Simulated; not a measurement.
Species: Er I. Configuration: [Xe] 4f12 6s1 5f1 (not the ground configuration).

All-electron calculation, Dirac Kohn-Sham, B86b exchange with PBE correlation, spin-unpolarised, spherical densities, point nucleus; open shells fill j = l - 1/2 first. Program: a radial shooting solver on a logarithmic mesh with Libxc functionals.

Energy parts (hartree):
total: -13100.6387
kinetic: 14463.1077
electron-nucleus: -32406.0200
Hartree: 5122.5444
exchange-correlation: -280.2707

Orbitals (lengths in bohr, moments of r in powers of bohr):
orbital,occ.,eigenvalue (hartree),<1/r>
1s1/2,2,-2106.430,77.60
2s1/2,2,-353.8027,18.66
2p1/2,2,-336.9624,18.63
2p3/2,4,-303.2595,16.15
3s1/2,2,-79.40404,6.828
3p1/2,2,-72.02195,6.742
3p3/2,4,-64.94308,6.111
3d3/2,4,-52.33292,5.995
3d5/2,6,-50.78615,5.841
4s1/2,2,-15.80374,2.855
4p1/2,2,-12.85464,2.745
4p3/2,4,-11.26273,2.527
4d3/2,4,-6.41340,2.305
4d5/2,6,-6.12422,2.251
5s1/2,2,-2.08181,1.064
5p1/2,2,-1.28896,0.9304
5p3/2,4,-1.09233,0.8524
4f5/2,6,-0.31287,1.659
4f7/2,6,-0.27310,1.629
6s1/2,1,-0.26944,0.3461
5d3/2,0,-0.18753,0.4796
5d5/2,0,-0.17740,0.4624
6p1/2,0,-0.14926,0.2710
6p3/2,0,-0.13416,0.2540
7s1/2,0,-0.06006,0.1247
5f5/2,1,-0.01602,0.06518
5f7/2,0,-0.01601,0.06519

The highest occupied level is 5f5/2 at -0.436 eV. The configuration is held as typed, so some empty levels lie below it. The density falls to 0.001 e/bohr^3 at r = 4.38 bohr.

Cost: the run behind this took 0.31 s on one thread (processor not recorded).
